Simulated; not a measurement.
`C[SiH2]B(N)F` + `C=CS` → `C=CS[SiH2]C` + `NBF`  (cleavage of the Si–B bond)

Program: an electronic-structure code. Geometries: PBE0-D4/def2-TZVP. ΔE: electronic, gas phase. CCSD(T)/CBS is the MP2 limit (def2-TZVPP, def2-QZVPP) plus CCSD(T) − MP2 in def2-TZVPP, frozen cores. This one scheme is used for every species. DFT in def2-TZVPP. Each species was taken in one conformer, which may not be the lowest.

| level | ΔE (kJ/mol) |
| --- | --- |
| LDA (SPW92) | -73.6 |
| PBE-D4 | -76.0 |

Problem. What does CCSD(T)/CBS give? (Best estimate.)

Solution. The program gave: -86.5 kJ/mol. The listed levels differ from it by 12.9, 10.5 kJ/mol.

Largest T1 diagnostic among the species: 0.012.

From BLYP to BHLYP (50 % exact exchange), in def2-TZVPP and without D4, ΔE moves by −10.4 kJ/mol. At CCSD(T), def2-SVP lies +9.9 kJ/mol from the extrapolated value and def2-TZVPP +3.2 kJ/mol. Leaving LDA and LC-ωPBE aside and taking each functional with its dispersion term where it has one, the values, not all of them listed here, spread over 13.1 kJ/mol, from BHLYP-D4 to PBE-D4.

CCSD(T)/CBS has its own doubt, a few kJ/mol and more with outer-core shells, so smaller differences from it don't rank the levels.

Wall-clock times of runs on species here (6 to 13 atoms): PBE-D4/def2-TZVPP single point (4 runs), 0.45 to 2.7 s each; CCSD(T)/def2-QZVPP single point (2 runs), 2.8 to 5.6 min each. They ran on 2 to 4 threads of various Arm Neoverse and Intel Xeon processors (where recorded). Some hosts were shared, and the program was a development build.
